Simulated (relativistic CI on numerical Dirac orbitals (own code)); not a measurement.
## Inner-shell lines of Zn X

Method of calculation: Dirac-Coulomb-Breit CI, orbitals from a KLI potential per configuration, QED by a radiative potential, valence Slater integrals scaled by 0.85 (own radial code, finite nucleus).

Configurations in the expansion (outside the closed core 2s2 2p6 3s2 3p6): 1s²3d³, 1s3d³4p. Levels of other configurations are missing.

The table holds the strongest lines. The upper levels have an inner-shell vacancy. Auger decay, open to those above the ionisation limit, is not computed, and radiative decays to configurations outside the model are missing too. Absolute energies can be off by a few tenths of a per cent, so close lines can change order. LS names give the leading component, which can be well under half, for lower levels too. Brackets number the levels in order of energy.

| λ (Å) | Upper | Lower | A (s⁻¹) | gA (s⁻¹) |
| --- | --- | --- | --- | --- |
| 1.26747 | 1s3d³4p ²H°11/2 [102] | 1s²3d³ ²H11/2 [13] | 6.47e+12 | 7.76e+13 |
| 1.26736 | 1s3d³4p ⁴G°11/2 [50] | 1s²3d³ ⁴F9/2 [4] | 1.07e+13 | 1.29e+14 |
| 1.26731 | 1s3d³4p ²F°7/2 [191] | 1s²3d³ ²F7/2 [16] | 1.02e+13 | 8.15e+13 |
| 1.26731 | 1s3d³4p ⁴D°7/2 [55] | 1s²3d³ ⁴F9/2 [4] | 1.21e+13 | 9.67e+13 |
| 1.26724 | 1s3d³4p ⁴G°9/2 [57] | 1s²3d³ ⁴F7/2 [3] | 1.04e+13 | 1.04e+14 |
| 1.26724 | 1s3d³4p ²H°9/2 [154] | 1s²3d³ ²H9/2 [12] | 9.41e+12 | 9.41e+13 |
| 1.26724 | 1s3d³4p ⁴G°11/2 [60] | 1s²3d³ ⁴F9/2 [4] | 1.12e+13 | 1.35e+14 |
| 1.26719 | 1s3d³4p ²I°13/2 [166] | 1s²3d³ ²H11/2 [13] | 1.83e+13 | 2.57e+14 |
| 1.26718 | 1s3d³4p ²H°11/2 [131] | 1s²3d³ ²G9/2 [9] | 8.33e+12 | 9.99e+13 |
| 1.26717 | 1s3d³4p ²G°9/2 [202] | 1s²3d³ ²F7/2 [16] | 1.10e+13 | 1.10e+14 |
| 1.26716 | 1s3d³4p ⁴F°9/2 [66] | 1s²3d³ ⁴F9/2 [4] | 1.46e+13 | 1.46e+14 |
| 1.26715 | 1s3d³4p ²I°11/2 [172] | 1s²3d³ ²H9/2 [12] | 1.32e+13 | 1.59e+14 |
| 1.26715 | 1s3d³4p ²D°5/2 [204] | 1s²3d³ ²F7/2 [16] | 1.40e+13 | 8.42e+13 |
| 1.26713 | 1s3d³4p ²G°7/2 [173] | 1s²3d³ ²H9/2 [12] | 9.44e+12 | 7.55e+13 |
| 1.26713 | 1s3d³4p ²G°9/2 [174] | 1s²3d³ ²H11/2 [13] | 1.75e+13 | 1.75e+14 |
| 1.26713 | 1s3d³4p ²F°7/2 [224] | 1s²3d³ ²D5/2 [18] | 1.28e+13 | 1.02e+14 |
| 1.26713 | 1s3d³4p ²D°3/2 [205] | 1s²3d³ ²F5/2 [17] | 1.94e+13 | 7.78e+13 |
| 1.26711 | 1s3d³4p ²G°9/2 [206] | 1s²3d³ ²F7/2 [16] | 9.43e+12 | 9.43e+13 |
| 1.26709 | 1s3d³4p ²G°7/2 [209] | 1s²3d³ ²F5/2 [17] | 1.19e+13 | 9.54e+13 |
| 1.26705 | 1s3d³4p ²F°5/2 [229] | 1s²3d³ ²D3/2 [19] | 1.42e+13 | 8.53e+13 |

Cost: the run behind this took 0.44 s (wall time) on one thread (processor not recorded).
